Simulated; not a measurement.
Reactions of `[CH3][Zn][Se]C`.

Gas-phase electronic energies from the program, PBE0-D4/def2-TZVP geometries. CBS: MP2 limit from def2 TZ/QZ plus the TZ coupled-cluster correction, frozen cores. This one scheme is used for every species. For Se outer-core shells are correlated without core-valence functions, which leaves a few kJ/mol of doubt a bond. Scalar relativity is left out up to krypton. Each species was taken in one conformer, which may not be the lowest.

(1) Order these by ΔE at CCSD(T)/CBS, lowest first. (Best estimate.)
A. `[CH3][Zn][Se]C` + trifluoromethane → `[CH3][Zn][Se]C(F)(F)F` + CH₄
B. `[CH3][Zn][Se]C` + `C#CO` → `C#C[O][Zn][CH3]` + `C[SeH]`
C. `[CH3][Zn][Se]C` + `ClBCl` → `C[Se]B(Cl)Cl` + `[CH3][ZnH]`
D. `[CH3][Zn][Se]C` + trifluoromethane → `C[Se]C(F)(F)F` + `[CH3][ZnH]`
E. `[CH3][Zn][Se]C` + propane → `[CH3][Zn][Se]C(C)C` + CH₄

Largest T1 diagnostic: 0.016, for `C#C[O][Zn][CH3]`.

## Answers

(1) E (-23.8 kJ/mol), A (-6.0 kJ/mol), B (+20.9 kJ/mol), C (+38.7 kJ/mol), D (+164.6 kJ/mol).

Wall-clock times of runs on species here: PBE0-D4/def2-TZVP vibrational analysis (12 runs), 1.7 s to 3.2 min each. They ran on 2 to 4 threads of various AMD EPYC, Arm Neoverse and Intel Xeon processors (where recorded), plus one NVIDIA H100 GPU for 2 of the runs. Some shared hosts and GPUs; development build.
